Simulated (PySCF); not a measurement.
Species: C6H5FO.
Atom-mapped SMILES: `[OH:1][c:2]1[cH:3][cH:4][cH:5][cH:6][c:7]1[F:8]` (hydrogens: H9 on O1; H10 on C3; H11 on C4; H12 on C5; H13 on C6)

Cartesian coordinates in Å at the GFN2-xTB level; atoms count from 1:
```
atom  x, y, z in Å
O1     2.4279    0.3663   -0.3899
C2     1.1086    0.1284   -0.1993
C3     0.5342   -1.0437   -0.6794
C4    -0.8127   -1.2893   -0.4864
C5    -1.6110   -0.3784    0.1854
C6    -1.0595    0.7948    0.6718
C7     0.2838    1.0286    0.4723
F8     0.8521    2.1760    0.9396
H9     2.6623    1.2178    0.0045
H10    1.1642   -1.7459   -1.2008
H11   -1.2428   -2.2033   -0.8662
H12   -2.6609   -0.5771    0.3316
H13   -1.6507    1.5264    1.1990
```

Computed, not measured: CAM-B3LYP/def2-SVPD in PySCF (dipole) on a GFN2-xTB geometry, gas phase.

Masses are those of the commonest isotopes; rigid-rotor values at the optimised geometry. The values belong to one conformer with, in the numbering `[OH:1][c:2]1[cH:3][cH:4][cH:5][cH:6][c:7]1[F:8]`, H–O1–C2–C3 180°.

Give the principal moments of inertia and the rotational constants in cm⁻¹.

Ia = 151.12, Ib = 224.92, Ic = 376.04 u·Å²; 505379 MHz·u·Å²/I gives 3344, 2247 and 1344 MHz, that is A = 0.11155, B = 0.07495, C = 0.04483 cm⁻¹.

Classify the top.

An asymmetric top: κ = (2 × 2247 − 3344 − 1344)/(3344 − 1344) = -0.10.

What does the inertial defect say?

Planar: Δ = Ic − Ia − Ib = 0.00 u·Å². For a rigid frame Δ = −2 Σ m c², so it vanishes when all atoms lie in the ab plane; here none is more than 0.01 Å from it.

List the rotational levels J(Ka,Kc) to J = 4 (K).

Above 0(0,0), as E/k:
J = 1: 1(0,1) 0.172, 1(1,1) 0.225, 1(1,0) 0.268
J = 2: 2(0,2) 0.499, 2(1,2) 0.526, 2(1,1) 0.656, 2(2,1) 0.814, 2(2,0) 0.832
J = 3: 3(0,3) 0.958, 3(1,3) 0.969, 3(1,2) 1.224, 3(2,2) 1.331, 3(2,1) 1.407, 3(3,1) 1.713, 3(3,0) 1.718
J = 4: 4(0,4) 1.543, 4(1,4) 1.546, 4(1,3) 1.948, 4(2,3) 2.006, 4(2,2) 2.185, 4(3,2) 2.427, 4(3,1) 2.459, 4(4,1) 2.927, 4(4,0) 2.928
The levels of one J sum to (2J + 1)J(J + 1)(A + B + C)/3.

Predict some low-J microwave lines.

The dipole components are |μa| = 0.86 D, |μb| = 0.43 D, |μc| = 0.00 D; the mirror of this Cs structure is the ab plane, so μc vanishes by symmetry and there are no c-type lines. Intensities carry the squares of the components, which stand as 1.00 : 0.25 (a : b). Some lines, for components of 0.1 D or more:

| type | branch | J(Ka,Kc) | MHz | lower level (cm⁻¹) |
| --- | --- | --- | --- | --- |
| a | Q | 1(1,0) ← 1(1,1) | 903 | 0.156 |
| b | Q | 1(1,0) ← 1(0,1) | 2000 | 0.120 |
| a | Q | 2(1,1) ← 2(1,2) | 2709 | 0.366 |
| b | Q | 2(1,1) ← 2(0,2) | 3276 | 0.347 |
| a | R | 1(0,1) ← 0(0,0) | 3591 | 0.000 |
| b | Q | 2(2,0) ← 2(1,1) | 3665 | 0.456 |
| b | Q | 3(2,1) ← 3(1,2) | 3818 | 0.850 |
| b | R | 1(1,1) ← 0(0,0) | 4688 | 0.000 |
| a | Q | 3(1,2) ← 3(1,3) | 5311 | 0.673 |
| b | Q | 3(1,2) ← 3(0,3) | 5526 | 0.666 |
| a | R | 2(1,2) ← 1(1,1) | 6279 | 0.156 |
| b | Q | 3(3,0) ← 3(2,1) | 6476 | 0.978 |
| a | R | 2(0,2) ← 1(0,1) | 6809 | 0.120 |
| b | R | 2(1,2) ← 1(0,1) | 7376 | 0.120 |
| b | Q | 3(2,2) ← 3(1,3) | 7555 | 0.673 |
| a | R | 2(1,1) ← 1(1,0) | 8085 | 0.187 |
| b | R | 3(1,2) ← 2(2,1) | 8529 | 0.566 |
| b | R | 3(0,3) ← 2(1,2) | 9004 | 0.366 |
| a | R | 3(0,3) ← 2(0,2) | 9571 | 0.347 |
| b | R | 3(1,3) ← 2(0,2) | 9785 | 0.347 |
| a | R | 3(2,2) ← 2(2,1) | 10773 | 0.566 |
| a | R | 3(1,2) ← 2(1,1) | 11821 | 0.456 |
| a | R | 3(2,1) ← 2(2,0) | 11974 | 0.578 |
| b | R | 3(2,2) ← 2(1,1) | 14065 | 0.456 |
| b | R | 3(3,1) ← 2(2,0) | 18344 | 0.578 |
| b | R | 3(2,1) ← 2(1,2) | 18348 | 0.366 |
| b | R | 3(3,0) ← 2(2,1) | 18823 | 0.566 |

Estimate the classical rotational partition function at 10 K, 25 K and 50 K.

Point group Cs, symmetry number σ = 1; q = (√π/σ)·√((kT/h)³/(ABC)), k/h = 20836.6 MHz/K: 1680 at 10 K, 6630 at 25 K, 18800 at 50 K.

GFN2-xTB frequencies: not computed here. Zero-point vibration and centrifugal distortion are left out.

Cost: the TDDFT CAM-B3LYP/def2-SVPD run behind this (13 atoms in its input) took 32 s of wall time on one thread (processor not recorded).
